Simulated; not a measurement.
Q: Coulomb parameter of the 5d shell of neutral osmium in the model configuration [Xe] 4f14 5d6.5 6s1.5, as a second difference U = [E(n + 0.5) + E(n - 0.5) - 2 E(n)] / (0.5)^2 with all orbitals relaxed. "Bare": the charge of the atom changes with n. "Screened": the 6s shell takes up the change at fixed total charge, which measures U(5d,5d) + U(6s,6s) - 2 U(5d,6s). Method: scalar-relativistic Kohn-Sham, PBE, spin-unpolarised, spherical densities, point nucleus; computed with a radial shooting solver on a logarithmic mesh with Libxc functionals. Estimate both.

A: U(bare) = 8.688 eV, U(screened by 6s) = 0.835 eV, against the Slater integral F0(5d,5d) = 13.423 eV with frozen orbitals. The step up makes a negative ion, whose loosely bound charge lowers the bare value.

Cost: 5 timed runs behind this needed 0.14 to 0.15 s of wall time each (median 0.14 s), on one thread (processor not recorded).
